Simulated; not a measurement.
`BN(C)[SiH3]` + `Cl[SiH]1N[SiH2]1` → `BN1[SiH2][SiH]1Cl` + `CN[SiH3]` at 298.15 K and 1 bar (ligand exchange at a B–N bond).

Program: an electronic-structure code. Geometries: PBE0-D4/def2-TZVP. ΔE: electronic, gas phase. CCSD(T)/CBS adds triple-zeta CCSD(T) − MP2 to the extrapolated MP2 energy (def2 sets, frozen cores).

```json
{"species": "`BN(C)[SiH3]`", "CCSD(T)/CBS energy (Eh)": "-411.47782", "H − E (kJ/mol)": "259.5", "S (J/(mol·K))": "321.7"}
{"species": "`Cl[SiH]1N[SiH2]1`", "CCSD(T)/CBS energy (Eh)": "-1095.09347", "H − E (kJ/mol)": "131.5", "S (J/(mol·K))": "319.7"}
{"species": "`BN1[SiH2][SiH]1Cl`", "CCSD(T)/CBS energy (Eh)": "-1120.50903", "H − E (kJ/mol)": "165.8", "S (J/(mol·K))": "353.1"}
{"species": "`CN[SiH3]`", "CCSD(T)/CBS energy (Eh)": "-386.04948", "H − E (kJ/mol)": "224.3", "S (J/(mol·K))": "300.3"}
```

H − E and S are ideal-gas, rigid-rotor, harmonic terms from PBE0-D4/def2-TZVP, for one conformer and one mirror image of each species. 1 Eh = 2625.50 kJ/mol, R = 8.31446 J/(mol·K).

Q: By hand: ΔE, ΔH, ΔS and ΔG.

A: ΔE = (-1120.50903) + (-386.04948) − (-411.47782) − (-1095.09347) = 0.01278 Eh = 33.6 kJ/mol. Δ(H − E) = 165.8 + 224.3 − 259.5 − 131.5 = -0.9, so ΔH = 32.7 kJ/mol. ΔS = 353.1 + 300.3 − 321.7 − 319.7 = 12.0 J/(mol·K). ΔG = 32.7 − 298.15 × (12.0)/1000 = 29.1 kJ/mol.

Q: By hand: the equilibrium constant, and the temperature at which ΔG would vanish if ΔH and ΔS stayed fixed.

A: log₁₀ K = −ΔG/(RT ln 10) = -5.1. ΔG = 0 at ΔH/ΔS = 2725 K, far beyond where these terms or the molecules hold.

The number of gas molecules stays the same, so ΔS is small and ΔH decides. A doubt of 5 kJ/mol in ΔE shifts log₁₀ K by 0.9 here. Other conformers and mirror images would add mixing entropy, several J/(mol·K) or more a flexible species. These are equilibria of isolated gas molecules and say nothing of rates. Largest T1 diagnostic: 0.013 (customary marks: 0.02 for closed shells, 0.045 for open ones).

Wall-clock times of runs on species here (8 to 12 atoms): PBE0-D4/def2-TZVP relaxation (4 runs), 24 to 52 s each; PBE0-D4/def2-TZVP vibrational analysis (4 runs), 1.8 to 3.8 min each. They ran on 2 to 4 threads of Arm Neoverse V1 or Arm Neoverse V2 (where recorded). Some hosts were shared, so the times are rough. The program was a development build.
